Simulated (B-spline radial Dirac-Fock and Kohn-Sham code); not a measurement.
# Bk³⁺: L2-M23M23 lines in intermediate coupling

System: berkelium as Bk³⁺ in the configuration [Rn] 5f7 7p1 (not the ground configuration).

The run's input, task.json:

```json
{"items": [{
  "Z": 97,
  "q": 3,
  "cfg": [[1, 0, 2], [2, 0, 2], [2, 1, 6], [3, 0, 2], [3, 1, 6], [3, 2, 10], [4, 0, 2], [4, 1, 6], [4, 2, 10], [4, 3, 14], [5, 0, 2], [5, 1, 6], [5, 2, 10], [5, 3, 7], [6, 0, 2], [6, 1, 6], [7, 1, 1]],
  "A": 247,
  "rrms": 5.8153,
  "do": ["binding", "quiet", "double"]
}]}
```

Launch: `python xray_run.py task.json out`

Model: multi-electron Dirac-Fock with separately optimised hole states, Breit and Lamb-shift corrections added in first order. Program: an atomic code on a B-spline grid. The two-hole levels come from diagonalising the Coulomb interaction among the jj configurations; intensities are independent-particle Coulomb rates. Kinetic energies are from the vacuum level. Electron correlation is not included. Open outer shells are spectators and are not coupled to the holes.

| kinetic energy (eV) | J | leading jj holes (weight) | leading LS term (weight) |
| --- | --- | --- | --- |
| 11911.1 | 0 | M2M2 (1.00) | ³P0 (0.66) |
| 13088.7 | 2 | M2M3 (1.00) | ¹D2 (0.67) |
| 13101.7 | 1 | M2M3 (1.00) | ³P1 (1.00) |
| 14238.8 | 0 | M3M3 (1.00) | ¹S0 (0.66) |
| 14265.0 | 2 | M3M3 (1.00) | ³P2 (0.67) |

The intensity is shared as follows: 13088.7 eV 47.5 %, 11911.1 eV 29.5 %, 13101.7 eV 22.0 %, 14238.8 eV 0.6 %, 14265.0 eV 0.4 %.

The strongest line, by its leading LS label ¹D2, lies at 13088.7 eV. The mean weight of the leading component is 1.00 in jj and 0.73 in LS coupling, so jj labels describe these levels better.

Values without a named source are computed, but for edge energies of neutral atoms, which are taken from tables.
